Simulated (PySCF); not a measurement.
Choosing a molecule for a target property.

Species are written as SMILES; each is one conformer at its optimised geometry, gas phase, non-relativistic unless stated; the electronic structure was computed with PySCF and density fitting.

Dipoles, sizes and rotational constants follow the conformer. The torsions of the flexible species, by atom-mapped SMILES:
- `[CH3:1][C@@:2]1([CH2:3][F:4])[C@@H:5]2[CH2:6][C@H:7]12`: C1–C2–C3–F4 65°

The conformers of `CO[SiH]1O[SiH2][SiH2]O1`, `[SiH3]O[Si@@H]1OC[SiH2]O1` and `F[C@H]1CC=CCC1` aren't listed.

Question: Wanted: HOMO–LUMO gap above 9.8 eV (CAM-B3LYP/def2-SVPD) and static isotropic polarisability above 84 au (CAM-B3LYP/def2-SVPD), at GFN2-xTB geometries. Which candidate meets both?
A. `CO[SiH]1O[SiH2][SiH2]O1`
B. `[SiH2]1CO[Si@H](O1)O[SiH3]`
C. `C#C[Si@H](F)C#CC`
D. `C[C@@]1(CF)[C@@H]2C[C@@H]21`

Answer: B. Computed values:
| species | HOMO–LUMO gap | static isotropic polarisability |
| --- | --- | --- |
| C#C[Si@H](F)C#CC | 9.52 eV | 80.5 au |
| CO[SiH]1O[SiH2][SiH2]O1 | 9.62 eV | 91.7 au |
| C[C@@]1(CF)[C@@H]2C[C@@H]21 | 10.06 eV | 66.7 au |
| [SiH2]1CO[Si@H](O1)O[SiH3] | 10.32 eV | 88.1 au |

Question: Wanted: lowest singlet excitation above 6.9 eV (TDDFT CAM-B3LYP/def2-SVPD) and HOMO energy above -9 eV (CAM-B3LYP/def2-SVPD), at GFN2-xTB geometries. Which candidate meets both?
A. `CO[SiH]1O[SiH2][SiH2]O1`
B. `[SiH3]O[Si@@H]1OC[SiH2]O1`
C. `C[C@@]1(CF)[C@@H]2C[C@@H]21`
D. `F[C@H]1CC=CCC1`

Answer: C. Computed values:
| species | lowest singlet excitation | HOMO energy |
| --- | --- | --- |
| CO[SiH]1O[SiH2][SiH2]O1 | 6.14 eV | -9.47 eV |
| F[C@H]1CC=CCC1 | 6.80 eV | -8.46 eV |
| [SiH3]O[Si@@H]1OC[SiH2]O1 | 6.96 eV | -9.70 eV |
| C[C@@]1(CF)[C@@H]2C[C@@H]21 | 7.20 eV | -8.63 eV |

Run times: 5 timed runs behind this (TDDFT CAM-B3LYP/def2-SVPD; inputs of 12 to 16 atoms) needed 55 s to 1.8 min of wall time each (median 92 s), on one thread of Arm Neoverse N1. The hosts were shared with other jobs, which can slow a run.
